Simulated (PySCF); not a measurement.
Predicted microwave data (PBE0-D3(BJ)/def2-SVP geometry optimisation, gas phase (PySCF 2.14.0)) for one isomer of C2H10BN:

```
Rotational constants : A = 8187, B = 7703, C = 4628 MHz
Dipole components    : |μa| = 5.21 D, |μb| = 0.00 D, |μc| = 1.34 D
Inertial defect      : -18.15 u·Å²
κ                    : 0.73
```

Task: Which structure is it? (One computed conformer of each.)
A. `[BH3-:1][NH2+:2][CH2:3][CH3:4]` with B1–N2–C3–C4 180°
B. B(NHMe2)H3, `[H]B([H])([H])<-N(C)C`
C. `[CH3:1][CH2:2][BH2-:3][NH3+:4]` with C1–C2–B3–N4 -62°

Result: B. It is [H]B([H])([H])<-N(C)C, an asymmetric top, point group Cs. The candidates at the same level (rigid rotor, commonest isotopes):

```
               SMILES  A (MHz)  B (MHz)  C (MHz)  μa (D)  μb (D)  μc (D)  Δ (u·Å²)  point group                        rotor
       [BH3-][NH2+]CC    23023     3641     3425    5.53    1.92    0.00    -13.21           Cs  near-prolate asymmetric top
       CC[BH2-][NH3+]    11999     4462     3759    2.86    4.00    1.45    -20.91           C1               asymmetric top
[H]B([H])([H])<-N(C)C     8187     7703     4628    5.21    0.00    1.34    -18.15           Cs               asymmetric top
```

`CC[BH2-][NH3+]` has A 47 % too high; `[BH3-][NH2+]CC` has A 181 % too high. In the right answer the mirror of this Cs structure is the ac plane, so μb vanishes by symmetry. No structure here is proved a minimum.

Timing: 3 timed runs behind this (PBE0-D3(BJ)/def2-SVP geometry optimisation; inputs of 14 atoms) took 9.5 to 52 s of wall time each, on one thread of AMD EPYC (where recorded). Some hosts were shared with other jobs, which can slow a run.
